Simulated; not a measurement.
Cl$_{4}$V, doublet, at a GFN2-xTB geometry (such geometries of metal compounds can be far from the true shape).

Input for the program:
Input:
```yaml
crystal:
  periodic: [false, false, false]
  atoms:
    - {symbol: V, position_ang: [0.00000000, 0.00000000, 0.00000000]}
    - {symbol: Cl, position_ang: [1.68640898, -0.39049992, -1.07430154]}
    - {symbol: Cl, position_ang: [0.63181644, 0.30687967, 1.91238648]}
    - {symbol: Cl, position_ang: [-0.90946576, 1.55036739, -0.95907361]}
    - {symbol: Cl, position_ang: [-1.40875965, -1.46674714, 0.12098867]}
basis:
  gaussian:
    orbitals: cc-pVDZ
hamiltonian:
  xc: b3lyp
magnetization: {spin_polarized: true, initial_magnetization: 1}
```

Q: What is the computed total energy (B3LYP/cc-pVDZ)?

A: -2785.1039 Eh

Q: Estimate the number of basis functions that B3LYP/cc-pVDZ returns for this input.

A: 115

Q: Give the <S^2> at the level B3LYP/cc-pVDZ.

A: 0.757

Q: Roughly what does it cost on one core?

A: very roughly 25 core-seconds.
